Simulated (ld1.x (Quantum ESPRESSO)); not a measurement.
Pseudopotential generation for C (Z = 6): PAW, LDA (PZ), scalar-relativistic.

* Element: C (Z = 6)
* Generator: ld1.x (Quantum ESPRESSO) 7.5
* Type: PAW
* Functional: LDA (PZ)
* Relativity: scalar-relativistic
* Frozen core: [He]
* Valence charge: 4
* Reference configuration: 2s2 2p0 (charge +2)
* Partial waves: 2s (bound): rcut 0.90, rcutus 1.05 bohr; 2s channel at -1.3 Ry: rcut 0.90, rcutus 1.05 bohr; 2p (bound, empty): rcut 1.75, rcutus 2.40 bohr; 2p channel at -1.25 Ry: rcut 1.75, rcutus 2.40 bohr; 3d channel at 0.1 Ry: rcut 2.15, rcutus 2.45 bohr; 3d channel at 1.8 Ry: rcut 2.15, rcutus 2.45 bohr
* Local potential: all-electron potential smoothed inside 1.25 bohr (lloc = -1)
* Core correction: Bessel-smoothed model core inside 0.85 bohr
* Augmentation charge: PSQ, inside the norm-conserving radii

(1) Is the overlap operator S = 1 + Σ q|β⟩⟨β| positive definite (Bessel basis up to 400 Ry)?

Results:

(1) No: its lowest eigenvalue is -0.622, in the p channel, so the generalised eigenproblem breaks down once the basis is large enough.

Its largest configuration-test error is +103 meV (2s2 2p1.5). 4 of 9 tests not solved or not reliable. Not counted: 2s2 2p2.3 (solver errors, printed error -118 eV); 2s0 2p4 (solver errors, printed error -105 eV); 2s2 2p2 (spin-polarised) (solver errors, printed error -104 eV); 1 more.

The ghost test of this file was not conclusive. Its overlap operator is not positive definite in a basis up to 400 Ry (lowest eigenvalue p -0.62), so the file is unfit for use: the generalised eigenproblem breaks down once the basis is large enough, and its test numbers describe a broken file.

The calculation behind this took 3.4 s of wall time on one thread (processor not recorded).
